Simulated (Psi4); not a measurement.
triplet methylene (CH2), triplet, geometry from GFN2-xTB.

Input for Psi4:
```
memory 2 GB

molecule {
0 3
  C     0.00386916    0.00066529    0.10150064
  H     0.00046091    0.97908788   -0.31139250
  H    -0.02367585   -0.98307960   -0.29761136
}

set basis 6-31g*
set reference uks
set scf_type pk
set puream true
set d_convergence 1e-8
set dft_radial_points 99
set dft_spherical_points 590

energy('pbe0')
print_variables()
```

**Question.** What does this run give for the total energy, dipole moment, number of basis functions, nuclear repulsion energy, <S^2>?

**Answer.** 
| Quantity | Result |
|---|---|
| total energy | -39.0967 Eh |
| dipole moment | 0.63 D |
| number of basis functions | 18 |
| nuclear repulsion energy | 6.2492 Eh |
| <S^2> | 2.007 |

These values belong to the state on which the SCF converged, which isn't shown to be the lowest.
